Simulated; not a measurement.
Stepwise reaction of `C[CH2][In]([OH])[OH]` with hydrogen chloride, as a gas-phase model of exchange steps in deposition or etching. ΔE in kJ/mol.

Isolated molecules relaxed with PBE0-D4/def2-TZVP; ΔE leaves out vibrations. CCSD(T)/CBS is the MP2 limit (def2-TZVPP, def2-QZVPP) plus CCSD(T) − MP2 in def2-TZVPP, frozen cores. This one scheme is used for every species. DFT in def2-TZVPP. B3LYP here is the variant with VWN-RPA as its local correlation; programs differ in this. def2 core potentials past Kr. For In outer-core shells are correlated without core-valence functions, which leaves a few kJ/mol of doubt a bond. Each species was taken in one conformer, which may not be the lowest.

| step | reaction | PBE-D4 | B3LYP-D4 | ωB97M-V | CCSD(T)/CBS |
| --- | --- | --- | --- | --- | --- |
| 1 | `C[CH2][In]([OH])[OH]` + HCl → `C[CH2][In]([OH])[Cl]` + H₂O | -88.9 | -92.3 | -93.7 | -92.0 |

Problem. Give the row of step 2, `C[CH2][In]([OH])[Cl]` + HCl → `C[CH2][In]([Cl])[Cl]` + H₂O. (Estimate.)

Solution. The program gave:
```
step                                                     reaction  PBE-D4  B3LYP-D4  ωB97M-V  CCSD(T)/CBS
   2  `C[CH2][In]([OH])[Cl]` + HCl → `C[CH2][In]([Cl])[Cl]` + H₂O   -90.4     -94.6    -95.2        -92.7
```

Problem. By hand: ΔE of the 2 steps together at CCSD(T)/CBS.

Solution. (-92.0) + (-92.7) = -184.7 kJ/mol, or -92.3 kJ/mol a step.

In ΔE the steps differ by no more than 0.7 kJ/mol. All are downhill at CCSD(T)/CBS. PBE-D4 differs from CCSD(T)/CBS by 2.3 to 3.1 kJ/mol a step. Isolated molecules leave out the surface, adducts and barriers. Largest T1 diagnostic: 0.015.

Wall times of runs on species here (2 to 12 atoms): CCSD(T)/def2-QZVPP single point (2 runs), 0.95 to 1.4 s each on 2 threads; PBE0-D4/def2-TZVP vibrational analysis (5 runs), 0.8 s to 3.6 min each on 2 to 4 threads, plus one NVIDIA H100 GPU for one of the runs. They ran on various AMD EPYC and Arm Neoverse processors (where recorded). Some hosts and some GPUs were shared with other jobs. The program was a development build.
